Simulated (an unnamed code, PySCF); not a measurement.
Gas-phase reaction (SMILES): C[Si](F)(F)Cl + F (HF) -> C[Si](F)(F)F + Cl (HCl); hydrogen fluoride cleaves one Si-Cl bond, a model of a ligand-exchange step.

Structures are relaxed separately at B3LYP-D3(BJ)/def2-TZVP in the unnamed code. Correlated levels leave the core frozen unless marked. Spin-orbit coupling is left out. No relativistic terms. CBS(X,Y): correlation extrapolated as X^-3; Hartree-Fock from the larger set. [CCSD(T)-MP2]/basis is that difference in the basis named. Thermal terms are rigid-rotor harmonic-oscillator values from B3LYP-D3(BJ) frequencies (unnamed code or PySCF) at 298.15 K and 1 atm. 1 Eh = 627.5095 kcal/mol.

```
species        E, RI-MP2/CBS(aug-cc-pV(T+d)Z,aug-cc-pV(Q+d)Z)+[CCSD(T)-MP2]/aug-cc-pV(T+d)Z (unnamed code) (Eh)  E, PBE0-D4/def2-TZVPD (unnamed code + dftd4) (Eh)  H - E (Eh)
-------------  ------------------------------------------------------------------------------------------  -------------------------------------------  ----------
C[Si](F)(F)Cl                                                                                  -988.50974                                   -989.12868     0.05226
F (HF)                                                                                         -100.39388                                   -100.39487     0.01259
C[Si](F)(F)F                                                                                   -628.54566                                   -628.87491     0.05319
Cl (HCl)                                                                                       -460.37874                                   -460.66608     0.01000
```

**Question.** Work out ΔE and ΔH at 298.15 K at the first level, then ΔH at the second.

**Answer.** 
1. ΔE = [(-628.54566) + (-460.37874)] - [(-988.50974) + (-100.39388)] = -0.02078 Eh = -13.0 kcal/mol at RI-MP2/CBS(aug-cc-pV(T+d)Z,aug-cc-pV(Q+d)Z)+[CCSD(T)-MP2]/aug-cc-pV(T+d)Z.
2. The terms H - E add up to -0.00166 Eh, so ΔH = (-0.02078 + (-0.00166))×627.5095 = -14.1 kcal/mol.
3. At PBE0-D4/def2-TZVPD the same steps give ΔE = -10.9 and ΔH = -12.0 kcal/mol, a shift of +2.1 from the first level.
4. These values are not checked against measurement here, since the tables used lack a sound gas-phase enthalpy of formation for at least one species.
